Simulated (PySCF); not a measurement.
CH4BF3O, neutral, multiplicity 1.

```xyz
10

B      0.2073     0.5582    -0.2457
F      1.3366     0.6278    -0.9886
F      0.1909     1.2224     0.9297
F     -0.9575     0.5879    -0.9481
C     -0.9042    -1.5789     0.9019
O      0.2863    -1.0741     0.2700
H     -1.7492    -1.5721     0.1988
H     -1.1074    -0.8942     1.7333
H     -0.7079    -2.5886     1.2865
H      0.5333    -1.6129    -0.4985
```
Charge 0, spin multiplicity 1.

Geometry: r2SCAN-D4/def2-SVP. The structure was generated by enumeration; whether it is a known compound was not checked.

Method: PBE/pcSseg-1 run with PySCF. Non-relativistic, no solvent.

Computed absolute GIAO shielding of each atom: isotropic value and principal components (ppm):
```csv
atom,σ(iso),σ11,σ22,σ33,span
B1,94.0,80.6,99.4,102.2,21.6
F2,319.0,255.0,330.0,372.0,117.0
F3,333.9,272.2,339.6,390.0,117.8
F4,327.4,270.6,331.9,379.8,109.2
C5,124.3,92.1,100.8,180.0,87.9
O6,264.9,213.4,251.0,330.4,117.0
H7,27.4,23.3,25.8,32.9,9.6
H8,27.3,23.6,25.8,32.4,8.8
H9,27.6,23.7,25.5,33.7,10.0
H10,29.5,20.6,27.5,40.2,19.6
```
